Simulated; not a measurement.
Species: Ra40+. Configuration: [Kr] 4d10 4f2 (the NIST ground configuration). All-electron calculation, scalar-relativistic Kohn-Sham, PBE, spin-unpolarised, spherical densities, point nucleus. Program: a radial shooting solver on a logarithmic mesh with Libxc functionals.

X-ray form factor f0, the Fourier transform of the density (f0(0) = 48):

sin(theta)/lambda (1/angstrom)  f0 (electrons)
0.05                                    47.942
0.1                                     47.769
0.15                                    47.482
0.2                                     47.085
0.25                                    46.581
0.3                                     45.978
0.4                                     44.496
0.5                                     42.700
0.6                                     40.660
0.8                                     36.151
1                                       31.543
1.25                                    26.322
1.5                                     22.134
2                                       16.849

The run behind this took 0.13 s on one thread (processor not recorded).
